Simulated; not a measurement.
Results of a calculation; reference values are marked as such.
Neutral plutonium, configuration [Rn] 5f6 7s2 (the NIST ground configuration). Level of theory: Dirac Kohn-Sham, PBE, spin-unpolarised, spherical densities, point nucleus; open shells fill j = l - 1/2 first (a radial shooting solver on a logarithmic mesh with Libxc functionals).

Unscreened Slater integrals over Kohn-Sham orbitals (eV). Large and small components are both included. Empty in this configuration: 5f7/2.

integral,value
"F0(5f5/2,5f5/2)",17.722
"F2(5f5/2,5f5/2)",8.4841
"F4(5f5/2,5f5/2)",5.4441
"F0(5f5/2,7s1/2)",7.5071
"G3(5f5/2,7s1/2)",0.51536
"F0(5f5/2,6p3/2)",14.575
"F2(5f5/2,6p3/2)",6.4333
"G2(5f5/2,6p3/2)",4.4742
"G4(5f5/2,6p3/2)",3.2307
"F0(5f5/2,6p1/2)",16.131
"G2(5f5/2,6p1/2)",5.8647
"F0(5f5/2,5f7/2)",17.295
"F2(5f5/2,5f7/2)",8.2345
"F4(5f5/2,5f7/2)",5.2731
"G2(5f5/2,5f7/2)",8.2240
"G4(5f5/2,5f7/2)",5.2681
"G6(5f5/2,5f7/2)",3.8330
"F0(7s1/2,7s1/2)",5.9323
"F0(7s1/2,6p3/2)",7.3391
"G1(7s1/2,6p3/2)",0.81588
"F0(7s1/2,6p1/2)",7.4516
"G1(7s1/2,6p1/2)",0.43854
"F0(7s1/2,5f7/2)",7.4633
"G3(7s1/2,5f7/2)",0.58119
"F0(6p3/2,6p3/2)",13.177
"F2(6p3/2,6p3/2)",7.1624
"F0(6p3/2,6p1/2)",14.101
"G2(6p3/2,6p1/2)",7.1792
"F0(6p3/2,5f7/2)",14.329
"F2(6p3/2,5f7/2)",6.4043
"G2(6p3/2,5f7/2)",4.5838
"G4(6p3/2,5f7/2)",3.2864
"F0(6p1/2,6p1/2)",15.335
"F0(6p1/2,5f7/2)",15.814
"G4(6p1/2,5f7/2)",4.1696
"F0(5f7/2,5f7/2)",16.890
"F2(5f7/2,5f7/2)",8.0060
"F4(5f7/2,5f7/2)",5.1179
"F6(5f7/2,5f7/2)",3.7206

Cost: the calculation behind this took 0.22 s of wall time on one thread (processor not recorded).
